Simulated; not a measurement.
Reactions of CH$_{7}$FOSi$_{2}$, SMILES `C[SiH2]O[SiH2]F`.

Program: an electronic-structure code. Geometries: PBE0-D4/def2-TZVP. ΔE: electronic, gas phase. CCSD(T)/CBS adds triple-zeta CCSD(T) − MP2 to the extrapolated MP2 energy (def2 sets, frozen cores). This one scheme is used for every species. DFT in def2-TZVPP. B3LYP here is the variant with VWN-RPA as its local correlation; programs differ in this. For Ge outer-core shells are correlated without core-valence functions, which leaves a few kJ/mol of doubt a bond. Scalar relativity is left out up to krypton. Each species was taken in one conformer, which may not be the lowest.

```
                                                                  reaction  ωB97M-V (kcal/mol)  PBE-D4 (kcal/mol)  B3LYP-D4 (kcal/mol)
        `C[SiH2]O[SiH2]F` + `[OH][GeH3]` → `C[O][GeH3]` + `F[SiH2]O[SiH3]`                25.3               24.9                 23.8
             `C[SiH2]O[SiH2]F` + `BC(=C)O` → `BC(=C)O[SiH2]F` + `C[SiH2]O`                 8.3                8.4                  8.7
   `C[SiH2]O[SiH2]F` + `N[Si](O)(O)F` → `O[Si](O)(F)N[SiH2]F` + `C[SiH2]O`                12.9               11.5                 13.6
       `C[SiH2]O[SiH2]F` + `O[SiH](O)O` → `O[SiH](O)O[SiH2]F` + `C[SiH2]O`                 1.4                1.4                  1.3
       `C[SiH2]O[SiH2]F` + `N[SiH](O)O` → `O[SiH](O)N[SiH2]F` + `C[SiH2]O`                12.2               11.0                 13.1
                       `C[SiH2]O[SiH2]F` + `PS` → `C[SiH2]SP` + `O[SiH2]F`                11.5                7.9                 12.4
                     `C[SiH2]O[SiH2]F` + `NCF` → `C[SiH2]NCF` + `O[SiH2]F`                15.8               14.5                 16.7
                         `C[SiH2]O[SiH2]F` + NH₃ → `C[SiH2]N` + `O[SiH2]F`                15.5               14.3                 16.6
                 `C[SiH2]O[SiH2]F` + `N=CF` → `F/C=N/[SiH2]F` + `C[SiH2]O`                15.6               13.6                 15.9
`C[SiH2]O[SiH2]F` + `[BH2][AlH][OH]` → `[BH2][AlH][O][SiH2]C` + `O[SiH2]F`                -0.5               -0.5                 -0.3
```

Task: Give the CCSD(T)/CBS values in the same order. (An estimate is asked.)

Result: the program gave: 25.3, 8.4, 13.4, 1.2, 12.9, 11.3, 16.1, 16.2, 16.4, -0.4 kcal/mol.

Largest T1 diagnostic: 0.013, for `F/C=N/[SiH2]F`.

Wall-clock times of runs on species here (4 to 13 atoms): PBE-D4/def2-TZVPP single point (24 runs), 0.4 to 14 s each on 2 to 4 threads, plus one NVIDIA H100 GPU for 2 of the runs; B3LYP-D4/def2-TZVPP single point (24 runs), 0.55 to 17 s each on 2 to 4 threads, plus one NVIDIA H100 GPU for 2 of the runs; PBE0-D4/def2-TZVP relaxation (24 runs), 2.2 s to 4 min each on 2 to 4 threads, plus one NVIDIA H100 GPU for 2 of the runs; PBE0-D4/def2-TZVP vibrational analysis (19 runs), 7.5 s to 6.5 min each on 2 to 4 threads. They ran on various AMD EPYC, Arm Neoverse and Intel Xeon processors (where recorded). Some hosts and some GPUs were shared, so the times are rough. The program was a development build.
